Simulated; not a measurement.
`CO[Si](F)(Cl)Cl` → `[CH2]` (triplet) + `O[Si](F)(Cl)Cl` at 400 K and 1 bar (formal loss of a carbene).

Calculated with an electronic-structure code (gas phase, PBE0-D4/def2-TZVP geometries, no zero-point term in ΔE). CCSD(T)/CBS adds triple-zeta CCSD(T) − MP2 to the extrapolated MP2 energy (def2 sets, frozen cores). This one scheme is used for every species. Triplets are unrestricted, without spin–orbit coupling. Each species was taken in one conformer, which may not be the lowest.

```json
{"species": "`CO[Si](F)(Cl)Cl`", "CCSD(T)/CBS energy (Eh)": "-1423.67729", "H − E (kJ/mol)": "166.4", "S (J/(mol·K))": "415.5"}
{"species": "`[CH2]` (triplet)", "CCSD(T)/CBS energy (Eh)": "-39.09499", "H − E (kJ/mol)": "59.0", "S (J/(mol·K))": "205.7"}
{"species": "`O[Si](F)(Cl)Cl`", "CCSD(T)/CBS energy (Eh)": "-1384.43664", "H − E (kJ/mol)": "84.5", "S (J/(mol·K))": "369.3"}
```

H − E and S are ideal-gas, rigid-rotor, harmonic terms from PBE0-D4/def2-TZVP, for one conformer and one mirror image of each species, with the whole ground term of open shells counted as degenerate. 1 Eh = 2625.50 kJ/mol, R = 8.31446 J/(mol·K).

Problem. By hand: ΔE, ΔH, ΔS and ΔG.

Solution. ΔE = (-39.09499) + (-1384.43664) − (-1423.67729) = 0.14566 Eh = 382.4 kJ/mol. Δ(H − E) = 59.0 + 84.5 − 166.4 = -22.9, so ΔH = 359.5 kJ/mol. ΔS = 205.7 + 369.3 − 415.5 = 159.5 J/(mol·K). ΔG = 359.5 − 400 × (159.5)/1000 = 295.7 kJ/mol.

Problem. By hand: the equilibrium constant, and the temperature at which ΔG would vanish if ΔH and ΔS stayed fixed.

Solution. log₁₀ K = −ΔG/(RT ln 10) = -38.6. ΔG = 0 at ΔH/ΔS = 2254 K.

The number of gas molecules changes by +1, which sets the sign of ΔS. A doubt of 5 kJ/mol in ΔE shifts log₁₀ K by 0.7 here. Other conformers and mirror images would add mixing entropy, several J/(mol·K) or more a flexible species. Modes under 60 cm⁻¹, often nearly free rotors, make the harmonic entropy too high. A triplet takes part, so the spin changes. These are equilibria of isolated gas molecules and say nothing of rates. Largest T1 diagnostic: 0.011 (customary marks: 0.02 for closed shells, 0.045 for open ones).

Wall times of runs on species here (3 to 9 atoms): PBE0-D4/def2-TZVP relaxation (3 runs), 2.4 to 54 s each; PBE0-D4/def2-TZVP vibrational analysis (3 runs), 1.9 s to 1.9 min each. They ran on 2 to 4 threads of AMD EPYC 7R13 (where recorded). Some hosts were shared with other jobs. The program was a development build.
